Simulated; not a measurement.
Program: an electronic-structure code.

input.yaml

```yaml
crystal:
  lattice:
    - [7.529072, 0.0, 0.0]
    - [0.0, 7.529072, 0.0]
    - [0.0, 0.0, 7.529072]
  atoms:
    - { symbol: C, position: [0.36336501, 0.19304904, 0.12215735] }
    - { symbol: C, position: [0.27159514, 0.10769546, 0.29118691] }
    - { symbol: O, position: [0.38167259, -0.03538008, 0.35495702] }
    - { symbol: H, position: [0.32048077, -0.09153075, 0.45581403] }
    - { symbol: H, position: [0.24731118, 0.22533986, 0.38161526] }
    - { symbol: H, position: [0.13370779, 0.06078493, 0.25142066] }
    - { symbol: H, position: [0.25954909, 0.30187079, 0.07963931] }
    - { symbol: H, position: [0.4939917, 0.24371422, 0.14626172] }
    - { symbol: H, position: [0.36046924, 0.09789929, 0.01631609] }
    - { symbol: C, position: [0.67665837, 0.132841, 0.67070564] }
    - { symbol: C, position: [0.69242739, 0.24637911, 0.50896673] }
    - { symbol: O, position: [0.56471732, 0.38342587, 0.48629346] }
    - { symbol: H, position: [0.59580929, 0.48478344, 0.40817552] }
    - { symbol: H, position: [0.8280123, 0.30494365, 0.50784396] }
    - { symbol: H, position: [0.69790427, 0.1480211, 0.39631561] }
    - { symbol: H, position: [0.78831025, 0.03186013, 0.68490126] }
    - { symbol: H, position: [0.67035981, 0.20818832, 0.79306482] }
    - { symbol: H, position: [0.55479336, 0.05717771, 0.67593095] }
    - { symbol: C, position: [0.13210042, 0.56176325, 0.77087237] }
    - { symbol: C, position: [0.32374728, 0.65208238, 0.79987614] }
    - { symbol: O, position: [0.4101113, 0.70218567, 0.63851604] }
    - { symbol: H, position: [0.46160281, 0.5931127, 0.58902358] }
    - { symbol: H, position: [0.29947187, 0.78951538, 0.85417585] }
    - { symbol: H, position: [0.40991297, 0.56160121, 0.88098135] }
    - { symbol: H, position: [0.08258935, 0.57089525, 0.90351179] }
    - { symbol: H, position: [0.06692623, 0.64432429, 0.66936607] }
    - { symbol: H, position: [0.1487376, 0.4217304, 0.72698622] }
    - { symbol: C, position: [0.91381576, 0.57523854, 0.28846619] }
    - { symbol: C, position: [0.78034715, 0.71171288, 0.22052052] }
    - { symbol: O, position: [0.61027447, 0.69149476, 0.30060087] }
    - { symbol: H, position: [0.52337623, 0.77883212, 0.26587129] }
    - { symbol: H, position: [0.82177673, 0.85236327, 0.24402677] }
    - { symbol: H, position: [0.77165067, 0.69910543, 0.07517192] }
    - { symbol: H, position: [1.042928, 0.60733522, 0.23675676] }
    - { symbol: H, position: [0.92845435, 0.59647716, 0.43481429] }
    - { symbol: H, position: [0.87351251, 0.43151373, 0.27143041] }
basis:
  ecutwfc: 420.0
kpoints:
  mp_grid: { grid: [1, 1, 1] }
hamiltonian:
  xc: pbe
  dispersion: d3bj
scf:
  occupations: { method: fermi_dirac, width: 0.05 }
  lower_state_search: "off"
  max_iter: 74
md:
  timestep: 0.5
  n_steps: 25
  ensemble: nve
  temperature: 350.0
  initial_velocities: maxwell_boltzmann
  seed: 383313
  masses: [{ species: H, mass: 2.014 }]
  temperature_schedule: [{ n_steps: 10, end_temperature: 100.0 }]
```

Run as:

```bash
$ dft run input.yaml --threads 1 --pin off --max-ram 3072MiB --backend cpu --events-out ev --progress --plain --runs-dir out
```

Task: What happens when this is run?

Result: The input was rejected before any iteration.

```
Error: invalid value for `md.temperature_schedule`: only applies to ensemble: nvt_langevin, nvt_nose_hoover or npt_langevin, whose set-point it moves — drop it or switch ensemble
```

Time and hardware: the PBE-D3(BJ) dynamics run behind this (36 atoms in its input) lasted 0.1 s of wall time on one thread of Intel Xeon Platinum 8259CL (Skylake/Cascade Lake), with a peak memory of 0.11 GiB. The host was shared, so the time is rough. The program was a development build.
